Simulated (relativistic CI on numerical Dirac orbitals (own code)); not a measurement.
**Og LI: computed level list**

Calculated at this level of theory: Dirac-Coulomb-Breit CI, orbitals from a KLI potential per configuration, model QED (radiative potential, 1s self-energy scaled to tabulated hydrogen-like ionisation energies up to Z = 110 and extrapolated), unscaled Slater integrals (own radial code, finite nucleus).

CI space (outside the closed core [Kr] 4d10): 4f14.5s2.5p6, 4f14.5s2.5p5.5d, 4f14.5s2.5p5.5f, 4f14.5s.5p6.5d, 4f14.5s2.5p5.5g, 4f14.5s.5p6.5f, 4f14.5s2.5p5.6s, 4f14.5s.5p6.5g, 4f14.5s2.5p5.6p, 4f14.5s2.5p5.6d, 4f14.5s.5p6.6s, 4f13.5s2.5p6.5d, 4f14.5s2.5p5.6f, 4f14.5s2.5p5.7s, 4f14.5s.5p6.6p, 4f14.5p6.5d2, 4f14.5p5.5d3, 4f14.5p5.5d2.5f, 4f14.5p5.5d2.5g, 4f14.5p5.5d2.6s, 4f14.5p6.5f2, 4f14.5p5.5d.5f2, 4f14.5p5.5f3, 4f14.5p5.5f2.5g, 4f14.5p5.5f2.6s, 4f14.5p6.5g2, 4f14.5p5.5d.5g2, 4f14.5p5.5f.5g2, 4f14.5p5.5g3, 4f14.5p5.5g2.6s. Double excitations out of closed p, d and f shells are left out; levels of such configurations are missing from the list, as are those of other unlisted configurations, and high levels can miss mixing partners. These lack a partner that the ground configuration has and come out too high: 4f14.5s2.5p5.6p, 4f14.5s2.5p5.6d, 4f13.5s2.5p6.5d, 4f14.5s2.5p5.6f, 4f14.5s2.5p5.7s.

```csv
No.,Configuration,Term,J,E (Ry),%,Next component (%),jj configuration (%)
1,4f14.5s2.5p6,1S,0,0.0000,100,,closed (100)
2,4f14.5s2.5p5.5d,3P°,0,13.3272,100,,5p3/2^3 5d3/2 (100)
3,4f14.5s2.5p5.5d,3P°,1,13.7661,64,34 3D°,5p3/2^3 5d3/2 (98)
4,4f14.5s2.5p5.5d,3F°,3,13.8852,55,38 1F°,5p3/2^3 5d3/2 (100)
5,4f14.5s2.5p5.5d,3D°,2,13.9799,54,19 3F°,5p3/2^3 5d3/2 (100)
6,4f14.5s2.5p5.5d,3F°,4,17.8940,100,,5p3/2^3 5d5/2 (100)
7,4f14.5s2.5p5.5d,1D°,2,18.0752,47,42 3P°,5p3/2^3 5d5/2 (100)
8,4f14.5s2.5p5.5d,3D°,3,18.4506,70,28 1F°,5p3/2^3 5d5/2 (100)
9,4f14.5s2.5p5.5d,1P°,1,19.8087,59,21 3P°,5p3/2^3 5d5/2 (98)
10,4f14.5s2.5p5.5f,3D,1,35.4426,100,,5p3/2^3 5f5/2 (100)
11,4f14.5s2.5p5.5f,3D,2,35.8530,60,39 3F,5p3/2^3 5f5/2 (93)
12,4f14.5s2.5p5.5f,3G,4,35.8713,55,41 1G,5p3/2^3 5f5/2 (100)
13,4f14.5s2.5p5.5f,3F,3,36.0723,52,23 3G,5p3/2^3 5f5/2 (100)
14,4f14.5s2.5p5.5f,3G,5,36.8847,100,,5p3/2^3 5f7/2 (100)
15,4f14.5s2.5p5.5f,1F,3,37.1030,45,40 3D,5p3/2^3 5f7/2 (100)
16,4f14.5s2.5p5.5f,3F,4,37.3719,70,26 1G,5p3/2^3 5f7/2 (100)
17,4f14.5s2.5p5.5f,1D,2,37.6112,64,19 3D,5p3/2^3 5f7/2 (93)
18,4f14.5s2.5p5.5d,3F°,2,41.4675,74,21 1D°,5p1/2 5p3/2^4 5d3/2 (100)
19,4f14.5s2.5p5.5d,3D°,1,42.6204,46,38 1P°,5p1/2 5p3/2^4 5d3/2 (99)
20,4f14.5s2.5p5.6s,3P°,2,44.3873,100,,5p3/2^3 6s (100)
21,4f14.5s2.5p5.6s,1P°,1,44.6237,66,33 3P°,5p3/2^3 6s (99)
22,4f14.5s2.5p5.5d,3P°,2,45.8318,47,36 3D°,5p1/2 5p3/2^4 5d5/2 (100)
23,4f14.5s2.5p5.5d,3F°,3,45.9645,43,34 1F°,5p1/2 5p3/2^4 5d5/2 (100)
24,4f14.5s2.5p5.6p,3P,1,49.2136,49,31 3S,5p3/2^3 6p1/2 (100)
25,4f14.5s2.5p5.6p,3D,2,49.2952,50,33 1D,5p3/2^3 6p1/2 (100)
26,4f14.5s.5p6.5d,3D,1,51.6984,100,,5s 5d3/2 (100)
27,4f14.5s.5p6.5d,3D,2,51.9158,67,33 1D,5s 5d3/2 (99)
28,4f14.5s2.5p5.5g,3F°,2,53.8987,100,,5p3/2^3 5g7/2 (100)
29,4f14.5s2.5p5.5g,3F°,3,54.1845,73,24 3G°,5p3/2^3 5g7/2 (65)
30,4f14.5s2.5p5.5g,3H°,5,54.1890,55,43 1H°,5p3/2^3 5g7/2 (100)
31,4f14.5s2.5p5.5g,3H°,6,54.3002,100,,5p3/2^3 5g9/2 (100)
32,4f14.5s2.5p5.5g,3G°,4,54.4581,60,20 3H°,5p3/2^3 5g7/2 (91)
33,4f14.5s2.5p5.5g,1G°,4,54.5780,57,32 3F°,5p3/2^3 5g9/2 (91)
34,4f14.5s2.5p5.5g,1F°,3,54.7426,63,33 3G°,5p3/2^3 5g9/2 (65)
35,4f14.5s2.5p5.5g,3G°,5,54.7673,70,24 1H°,5p3/2^3 5g9/2 (100)
36,4f14.5s.5p6.5d,3D,3,55.8860,99,,5s 5d5/2 (99)
37,4f14.5s.5p6.5d,1D,2,56.3819,67,33 3D,5s 5d5/2 (99)
38,4f14.5s2.5p5.6p,1P,1,62.0629,55,37 3S,5p3/2^3 6p3/2 (100)
39,4f14.5s2.5p5.6p,3D,3,62.0710,100,,5p3/2^3 6p3/2 (100)
40,4f14.5s2.5p5.6p,3P,2,62.3079,67,33 1D,5p3/2^3 6p3/2 (100)
41,4f14.5s2.5p5.6p,1S,0,62.7919,64,36 3P,5p3/2^3 6p3/2 (100)
42,4f14.5s2.5p5.5f,3G,3,63.5936,73,19 1F,5p1/2 5p3/2^4 5f5/2 (100)
43,4f14.5s2.5p5.5f,3F,2,64.0787,44,35 1D,5p1/2 5p3/2^4 5f5/2 (100)
44,4f14.5s2.5p5.5f,3D,3,64.9059,53,30 3F,5p1/2 5p3/2^4 5f7/2 (99)
45,4f14.5s2.5p5.5f,3G,4,64.9282,41,34 1G,5p1/2 5p3/2^4 5f7/2 (100)
46,4f14.5s2.5p5.6d,3P°,0,69.2625,99,1 4f14.5s2.5p5.6s 3P°,5p3/2^3 6d3/2 (99)
47,4f14.5s2.5p5.6d,3P°,1,69.4746,59,36 3D°,5p3/2^3 6d3/2 (99)
48,4f14.5s2.5p5.6d,3F°,3,69.5204,53,41 1F°,5p3/2^3 6d3/2 (100)
49,4f14.5s2.5p5.6d,3D°,2,69.6573,54,18 3F°,5p3/2^3 6d3/2 (100)
50,4f14.5s2.5p5.6d,3F°,4,71.6240,100,,5p3/2^3 6d5/2 (100)
51,4f14.5s2.5p5.6d,1D°,2,71.7105,48,41 3P°,5p3/2^3 6d5/2 (100)
52,4f14.5s2.5p5.6d,1P°,1,71.7422,61,23 3P°,5p3/2^3 6d5/2 (97)
53,4f14.5s2.5p5.6d,3D°,3,71.8525,71,26 1F°,5p3/2^3 6d5/2 (100)
54,4f14.5s2.5p5.6s,3P°,0,72.2960,99,1 4f14.5s2.5p5.6d 3P°,5p1/2 5p3/2^4 6s (99)
55,4f14.5s2.5p5.6s,3P°,1,72.3832,65,33 1P°,5p1/2 5p3/2^4 6s (97)
56,4f14.5s.5p6.5f,3F°,2,73.7947,100,,5s 5f5/2 (100)
57,4f14.5s.5p6.5f,3F°,3,73.8723,70,29 1F°,5s 5f5/2 (97)
58,4f14.5s.5p6.5f,3F°,4,74.8982,99,,5s 5f7/2 (99)
59,4f14.5s.5p6.5f,1F°,3,75.2369,71,29 3F°,5s 5f7/2 (98)
60,4f14.5s2.5p5.6p,3D,1,77.1015,73,23 1P,5p1/2 5p3/2^4 6p1/2 (99)
61,4f14.5s2.5p5.6p,3P,0,77.6638,64,36 1S,5p1/2 5p3/2^4 6p1/2 (100)
62,4f13.5s2.5p6.5d,3P°,2,77.8903,60,31 3D°,4f7/2^7 5d3/2 (100)
63,4f13.5s2.5p6.5d,3H°,5,78.0437,49,40 1H°,4f7/2^7 5d3/2 (100)
64,4f13.5s2.5p6.5d,3F°,3,78.2220,43,38 3D°,4f7/2^7 5d3/2 (100)
65,4f13.5s2.5p6.5d,3G°,4,78.3125,46,25 3F°,4f7/2^7 5d3/2 (100)
66,4f14.5s2.5p5.6f,3D,1,80.2952,100,,5p3/2^3 6f5/2 (100)
67,4f14.5s2.5p5.6f,3G,4,80.4099,53,44 1G,5p3/2^3 6f5/2 (100)
68,4f14.5s2.5p5.6f,3D,2,80.4662,53,44 3F,5p3/2^3 6f5/2 (97)
69,4f14.5s2.5p5.6f,3F,3,80.5698,52,23 3G,5p3/2^3 6f5/2 (100)
70,4f14.5s2.5p5.6f,3G,5,81.0179,100,,5p3/2^3 6f7/2 (100)
```

Energies count from the lowest computed level; ° marks odd parity. Filled j subshells are mostly left out of the jj labels.

The mean weight of the leading LS term, summed over parents, in these 70 levels is 69 %, and that of the leading jj configuration (from the same eigenvectors) 98 %, so jj coupling describes them better and the LS labels are nominal.

At this charge energies of transitions that change n are usually good to better than 1 %, and those within a shell (Δn = 0) to a few per cent.

LS names give the leading component of a level, which can be under half, so a name can repeat, a term be missing and a line seem to break the LS rules.

Timing: the run behind this took 7.4 s of wall time on one thread of Arm Neoverse V2. The host was shared with other jobs.
